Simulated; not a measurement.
Reaction (redistribution): `N#[C][Ge]([F])([F])[F]` + `C#C[SiH](F)OC` → `C#[C][Ge]([F])([F])[F]` + `CO[SiH](F)C#N`

Program: an electronic-structure code. Geometries: PBE0-D4/def2-TZVP. ΔE: electronic, gas phase. CCSD(T)/CBS adds triple-zeta CCSD(T) − MP2 to the extrapolated MP2 energy (def2 sets, frozen cores). DFT in def2-TZVPP. For Ge outer-core shells are correlated without core-valence functions, which leaves a few kJ/mol of doubt a bond. Scalar relativity is left out up to krypton. One conformer a species, not always the lowest.

```tsv
level	ΔE (eV)
BLYP	-0.21
PBE0	-0.22
r2SCANh	-0.22
CAM-B3LYP	-0.25
MP2/def2-SVP	-0.22
CCSD(T)/def2-TZVPP	-0.23
SCS-MP2/def2-QZVPP	-0.24
MP2/CBS(def2)	-0.25
```

Task: What does CCSD(T)/CBS give? (Best estimate.)

Result: Computed: -0.24 eV. The listed levels differ from it by 0.03, 0.02, 0.02, -0.01, 0.02, 0.01, 0.00, -0.01 eV.

Largest T1 diagnostic among the species: 0.013.

In def2-TZVPP, CCSD(T) changes the Hartree–Fock value by +0.05 eV (the triples alone add +0.01 eV) and MP2 changes it by +0.04 eV. Leaving LDA and LC-ωPBE aside and taking each functional with its dispersion term where it has one, the values, not all of them listed here, spread over 0.07 eV, from BHLYP-D4 to revPBE-D4. From BLYP to BHLYP (50 % exact exchange), in def2-TZVPP and without D4, ΔE moves by −0.04 eV.

CCSD(T)/CBS has its own doubt, a few kJ/mol and more with outer-core shells, so smaller differences from it don't rank the levels.

Wall times of runs on species here (6 to 11 atoms): revPBE-D4/def2-TZVPP single point (4 runs), 1.1 to 2.3 s each; PBE0-D4/def2-TZVPP single point (4 runs), 1.6 to 3.5 s each; MP2/def2-QZVPP single point (4 runs), 11 to 28 s each; CCSD(T)/def2-TZVPP single point (4 runs), 35 s to 4.5 min each. They ran on 4 threads of Arm Neoverse V1 or Arm Neoverse V2. The hosts were shared with other jobs. The program was a development build.
